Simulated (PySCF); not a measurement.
**Telling isomers of C8H12NP apart by NMR**

[PySCF 2.14: GIAO PBE0/pcSseg-1 shieldings; geometry from GFN2-xTB; a single conformation; no solvent model; equivalent nuclei averaged; relativity neglected]

Scale: $^{1}$H, $^{13}$C vs TMS (reference shieldings calculated alike). Splittings of carbon signals by F and P are missing where no couplings were computed. Where no couplings were computed, multiplicities follow the n + 1 count of equivalent neighbours, and m marks all less simple cases (inequivalent or close neighbours, rings, F or P nearby). Shifts are as computed. Against solution values, carbons near 30 ppm lie about +3 ppm off and those near 130 ppm about +5 ppm. Of 1211 compounds with measured shifts, 218 miss one by over three times the rms of a fit or turn the order of signals round; such compounds aren't used in these exercises.

(1) Tabulate the signals of `Cc1cpcn1C1CCC1`, `Cc1cpccc1N(C)C`, `Cc1cnc(C(C)C)pc1`, `CC(C)(C)c1ccpcn1` and their relative energies.

(2) What is the quickest way to tell Cc1cpcn1C1CCC1 from Cc1cpccc1N(C)C?

(3) What is the quickest way to tell Cc1cpccc1N(C)C from Cc1cnc(C(C)C)pc1?

(4) What is the quickest way to tell Cc1cpcn1C1CCC1 from CC(C)(C)c1ccpcn1?

## Answers

(1) 
| SMILES | carbon types | δC | δH | E rel. (kcal/mol) |
| --- | --- | --- | --- | --- |
| Cc1cpcn1C1CCC1 | 1×C 3×CH 3×CH2 1×CH3 | 154.6, 140.6, 135.7, 54.0, 30.6, 18.4, 15.1 | 7.90 (m, 1H), 7.04 (m, 1H), 4.61 (m, 1H), 2.61 (m, 2H), 2.47 (m, 2H), 2.37 (s, 3H), 1.98 (m, 1H), 1.92 (m, 1H) | 13.0 |
| Cc1cpccc1N(C)C | 2×C 3×CH 3×CH3 | 166.7, 163.1, 158.7, 143.9, 130.0, 45.1, 23.6 | 9.05 (m, 1H), 8.96 (m, 1H), 7.63 (m, 1H), 2.78 (s, 6H), 2.62 (s, 3H) | 10.4 |
| Cc1cnc(C(C)C)pc1 | 2×C 3×CH 3×CH3 | 212.2, 176.5, 153.3, 135.8, 45.7, 26.3, 24.8 | 9.38 (m, 1H), 8.95 (m, 1H), 3.47 (m, 1H), 2.54 (s, 3H), 1.44 (d, 6H) | 0.0 |
| CC(C)(C)c1ccpcn1 | 2×C 3×CH 3×CH3 | 191.3, 174.3, 172.6, 127.2, 41.4, 32.3 | 10.72 (m, 1H), 9.64 (m, 1H), 8.04 (m, 1H), 1.41 (s, 9H) | 4.2 |

Energies are electronic energies at PBE0/pcSseg-1 on these geometries, without zero-point or thermal terms, each for the one conformer computed, which needn't be the lowest.

(2) Both give the same number of carbon signals, but DEPT or the intensities differ. The first has an sp3 CH bonded to N at 54.0 ppm, the second a methyl carbon bonded to N (CH3) at 45.1 ppm. Their most deshielded carbons lie at 154.6 and 166.7 ppm. In the proton spectra the most deshielded non-exchanging signals are 7.90 (m, 1H) and 9.05 (m, 1H).

(3) Both give the same number of carbon signals, with the same numbers of each carbon type, so the positions decide. The first has an aromatic CH at 130.0 ppm, the second an sp3 CH on an aromatic ring at 45.7 ppm. Their most deshielded carbons lie at 166.7 and 212.2 ppm.

(4) Count the carbon signals: 7 against 6. The first has an sp3 CH bonded to N at 54.0 ppm, the second a quaternary sp3 carbon on an aromatic ring (C) at 41.4 ppm. Their most deshielded carbons lie at 154.6 and 191.3 ppm. In the proton spectra the most deshielded non-exchanging signals are 7.90 (m, 1H) and 10.72 (m, 1H).

Time and hardware: 4 timed runs behind this (PBE0/pcSseg-1 NMR shielding; inputs of 22 atoms) took 70 s to 3.5 min of wall time each, on one thread of various Arm Neoverse and Intel Xeon processors (where recorded). Some hosts were shared, so the times are rough.
